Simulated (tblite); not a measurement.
Compound: C8H10BN.
Numbering: `[CH:1]#[C:2][C:3]#[C:4][B:5]([NH2:6])[CH:7]1[CH2:8][CH2:9][CH2:10]1` (hydrogens: H11 on C1; H12, H13 on N6; H14 on C7; H15, H16 on C8; H17, H18 on C9; H19, H20 on C10)

Computed with GFN2-xTB (tblite), gas phase: L-BFGS steps from a force-field or distance-geometry start until the largest atomic force falls under 0.01 eV/Å.

Step 39: E = -714.4803 eV
```
atom  x, y, z in Å  |  force x, y, z in eV/Å
C1      4.2663    1.5560    2.3000    0.000  -0.001   0.011
C2      3.5029    1.1491    1.4602   -0.068  -0.026   0.044
C3      2.5743    0.6302    0.6142    0.009  -0.014   0.050
C4      1.7067    0.1214   -0.0663    0.014   0.018  -0.023
B5      0.5756   -0.5685   -0.8049    0.019  -0.005   0.012
N6      0.6784   -1.9330   -1.0116   -0.035  -0.021  -0.170
C7     -0.7291    0.2646   -1.1870    0.053   0.019  -0.017
C8     -2.0507   -0.5172   -1.3453    0.015   0.038   0.053
C9     -2.4059   -0.1391    0.0967    0.048   0.075   0.074
C10    -1.3269    0.9487    0.0661    0.083   0.066  -0.060
H11     4.9255    1.9080    3.0359    0.037   0.031  -0.073
H12    -0.0246   -2.4744   -1.4874    0.038  -0.009   0.044
H13     1.4884   -2.4685   -0.7546    0.033  -0.066   0.017
H14    -0.5224    0.9524   -2.0105    0.000   0.030  -0.002
H15    -2.7312   -0.0627   -2.0647    0.056  -0.001  -0.027
H16    -1.9791   -1.5832   -1.5586   -0.021   0.007  -0.007
H17    -2.1440   -0.9312    0.7936   -0.098  -0.041   0.070
H18    -3.4216    0.2031    0.2829   -0.043  -0.076   0.014
H19    -1.7314    1.9399   -0.1288   -0.034   0.016  -0.063
H20    -0.6561    1.0150    0.9222   -0.104  -0.041   0.051
```

Step 40: E = -714.4836 eV
```
atom  x, y, z in Å  |  force x, y, z in eV/Å
C1      4.2712    1.5598    2.2982   -0.010  -0.004   0.000
C2      3.4961    1.1470    1.4720   -0.045  -0.016   0.052
C3      2.5646    0.6248    0.6315    0.039   0.006   0.062
C4      1.7009    0.1181   -0.0548   -0.020  -0.017  -0.043
B5      0.5744   -0.5714   -0.8010    0.025   0.035  -0.002
N6      0.6787   -1.9331   -1.0202    0.092   0.071  -0.065
C7     -0.7284    0.2620   -1.1872    0.044   0.044   0.032
C8     -2.0506   -0.5218   -1.3464    0.028   0.100   0.090
C9     -2.4073   -0.1376    0.0966    0.056   0.067   0.053
C10    -1.3241    0.9510    0.0671    0.022   0.013  -0.070
H11     4.9408    1.9189    3.0210    0.030   0.027  -0.066
H12    -0.0214   -2.4689   -1.4959   -0.115  -0.120  -0.066
H13     1.4855   -2.4713   -0.7625    0.070  -0.082   0.030
H14    -0.5204    0.9518   -2.0097   -0.009  -0.006   0.011
H15    -2.7262   -0.0637   -2.0697    0.053  -0.022   0.006
H16    -1.9834   -1.5902   -1.5618   -0.010   0.094   0.032
H17    -2.1501   -0.9308    0.7960   -0.084  -0.006   0.041
H18    -3.4260    0.2022    0.2812    0.016  -0.065  -0.005
H19    -1.7267    1.9449   -0.1287   -0.019  -0.050  -0.058
H20    -0.6527    1.0189    0.9265   -0.163  -0.069  -0.033
```

**Question.** Estimate the geometry and energy of step 41. (The exact step hangs on the optimiser's Hessian estimate; all steps are aligned on step 40, rigid shifts and turns removed.)

**Answer.** E = -714.4871 eV, largest force 0.185 eV/Å
```
atom  x, y, z in Å  |  force x, y, z in eV/Å
C1      4.2783    1.5654    2.2958   -0.036  -0.016  -0.028
C2      3.4922    1.1468    1.4825   -0.013  -0.002   0.072
C3      2.5571    0.6206    0.6485    0.011  -0.006   0.041
C4      1.6925    0.1143   -0.0375    0.006  -0.026  -0.027
B5      0.5727   -0.5749   -0.7952    0.032   0.024  -0.021
N6      0.6796   -1.9349   -1.0264   -0.010   0.003  -0.133
C7     -0.7268    0.2602   -1.1884    0.026   0.047   0.076
C8     -2.0509   -0.5230   -1.3462    0.039   0.108   0.088
C9     -2.4079   -0.1348    0.0971    0.032   0.029   0.017
C10    -1.3212    0.9525    0.0654   -0.053  -0.029  -0.034
H11     4.9575    1.9308    3.0067    0.021   0.022  -0.064
H12    -0.0176   -2.4662   -1.5203    0.024  -0.024   0.032
H13     1.4835   -2.4761   -0.7632    0.043  -0.077   0.015
H14    -0.5173    0.9511   -2.0104   -0.014  -0.034   0.018
H15    -2.7222   -0.0619   -2.0725    0.048  -0.041   0.029
H16    -1.9888   -1.5938   -1.5599    0.002   0.151   0.041
H17    -2.1581   -0.9307    0.7983   -0.057   0.035   0.013
H18    -3.4295    0.2015    0.2789    0.058  -0.037  -0.013
H19    -1.7245    1.9470   -0.1303    0.003  -0.073  -0.052
H20    -0.6538    1.0166    0.9292   -0.162  -0.053  -0.071
```

The energy changes by -0.0035 eV. The first-order estimate −F·Δx gives -0.0050 eV and the mean of the old and new forces, exact on a quadratic surface, -0.0034 eV. The step makes an angle of 77° with the force vector and moves no atom by more than 0.025 Å.

What follows is the cost of the whole relaxation. Time: 2.6 s wall. Hardware: one thread of an Intel Xeon at 2.50 GHz, no GPU, on a shared host.
